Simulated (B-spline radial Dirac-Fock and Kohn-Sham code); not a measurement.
Relativistic shifts of the levels of Po¹⁵⁺

System: polonium as Po¹⁵⁺ in the configuration 1s2 2s2 2p6 3s2 3p6 3d10 4s2 4p6 4d10 4f14 5s2 5p6 5d1.

Both columns are ΔSCF binding energies of the configuration average from a radial atomic solver: non-relativistic Hartree-Fock with a point nucleus, and Dirac-Fock with a finite nucleus and the Coulomb interaction alone, averaged over the two j levels with weights 2j+1.

```
shell  Hartree-Fock (eV)  Dirac-Fock (eV)  shift (eV)  shift (%)
   1s            83925.3          93951.6   +10026.23     +11.95
   2s            14604.6          17324.5    +2719.87     +18.62
   2p            14065.9          14990.7     +924.83      +6.58
   3s             3801.5           4490.4     +688.88     +18.12
   3p             3544.2           3806.5     +262.28      +7.40
   3d             3069.0           3045.7      -23.37      -0.76
   4s             1126.8           1306.6     +179.77     +15.95
   4p             1011.3           1076.2      +64.96      +6.42
   4d              798.1            790.4       -7.64      -0.96
   4f              507.6            485.7      -21.96      -4.33
   5s              424.4            468.1      +43.71     +10.30
   5p              376.1            390.4      +14.30      +3.80
   5d              303.2            300.5       -2.63      -0.87
```

Relativity binds 1s, 2s, 2p, 3s, 3p, 4s, 4p, 5s, 5p more strongly, among those listed most of all 2s in relative terms, and 3d, 4d, 4f, 5d more weakly, because the contracted s and p shells screen the nucleus better.

Values without a named source are computed, but for edge energies of neutral atoms, which are taken from tables.
